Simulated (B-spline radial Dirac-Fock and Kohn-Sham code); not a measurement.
Magnetic form factor of the 4f shell of Cf⁴⁹⁺

System: californium as Cf⁴⁹⁺, [Kr] 4d10 4f3.

Method: Dirac-Fock densities. Computed with a radial atomic solver. ⟨j_K⟩ is the integral of the 4f radial density with the spherical Bessel function j_K(4πsr), s = sin θ/λ.

Hund's rules give S = 3/2, L = 6, J = 9/2 for 4f3, so g = 0.727, and the dipole approximation is F = ⟨j0⟩ + C₂⟨j2⟩ with C₂ = (2 − g)/g = 1.750.

```tsv
s (Å⁻¹)	⟨j0⟩	⟨j2⟩	⟨j4⟩	⟨j6⟩	F (dipole)
0	1.0000	0.0000	0.0000	0.0000	1.0000
0.04	0.9990	0.0004	0.0000	0.0000	0.9997
0.05	0.9984	0.0006	0.0000	0.0000	0.9995
0.07	0.9969	0.0012	0.0000	0.0000	0.9991
0.09	0.9949	0.0020	0.0000	0.0000	0.9985
0.11	0.9924	0.0030	0.0000	0.0000	0.9977
0.14	0.9878	0.0049	0.0000	0.0000	0.9963
0.18	0.9799	0.0080	0.0000	0.0000	0.9939
0.23	0.9674	0.0130	0.0001	0.0000	0.9901
0.29	0.9486	0.0203	0.0002	0.0000	0.9842
0.38	0.9133	0.0341	0.0005	0.0000	0.9729
0.48	0.8650	0.0524	0.0011	0.0000	0.9568
0.62	0.7845	0.0820	0.0030	0.0001	0.9281
0.79	0.6728	0.1207	0.0072	0.0003	0.8840
1.01	0.5193	0.1681	0.0166	0.0010	0.8134
1.3	0.3282	0.2138	0.0359	0.0036	0.7024
```

Radial moments of the shell: ⟨r²⟩ = 0.08501, ⟨r⁴⟩ = 0.01137, ⟨r⁶⟩ = 0.002205 in powers of bohr.
